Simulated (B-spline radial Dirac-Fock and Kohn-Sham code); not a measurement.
**Auger decay of the K hole in Bk⁷⁺**

System: Bk⁷⁺, configuration [Rn] 5f4.

These are calculated numbers from a radial B-spline solver; the model is a relativistic independent-particle model: LDA orbitals of the hole state, radiative multipoles to third order, Auger rates from the Coulomb interaction with a continuum orbital, Dirac-Fock energies. Kinetic energies are configuration averages from the vacuum level; the two-hole energies are estimated from single-hole states. The rates lack the Breit term, which in heavy atoms raises K-L1L1 and K-L1L2.

```
transition  kinetic energy (eV)  width (meV)  share (%)
    K-L1L1              80543.0          241       10.6
    K-L1L2              81441.7          399       17.6
    K-L1L3              86425.8          184        8.1
    K-L2L3              87252.2          394       17.4
    K-L3L3              92226.5          116        5.1
    K-L1M1              99467.4         99.8        4.4
    K-L1M2              99852.8         94.4        4.2
    K-L2M1             100349.6         66.3        2.9
    K-L2M3             101926.1         84.3        3.7
    K-L3M2             105684.4         70.7        3.1
```

The listed channels hold 77 % of the non-radiative rate. Summed by principal shells, of 2.27 eV in all: KLL 59.8 %, KLM 26.1 %, KLN 7.0 %, KMM 2.7 %, KLO 1.8 %, KMN 1.4 %.
